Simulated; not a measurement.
Predict a relaxed structure of Al(NCMe)H3 (C2H6AlN), charge 0, singlet, at PBE-D4/def2-SVP.


```xyz
10

Al   -2.005   -1.349   -0.047
C     0.647    0.433    0.010
C     1.848    1.244    0.044
N    -0.320   -0.218   -0.016
H     2.273    1.335   -0.975
H     2.602    0.776    0.708
H     1.610    2.257    0.427
H    -2.402   -1.255    1.514
H    -1.376   -2.739   -0.574
H    -2.878   -0.483   -1.092
```
Point group C3v (tolerance 0.1 Å). This is one stationary point.

Time and hardware: the PBE-D4/def2-SVP relaxation behind this (10 atoms in its input) took 8 s of wall time on 2 threads of Arm Neoverse V1. The host was shared with other jobs. The program was a development build.
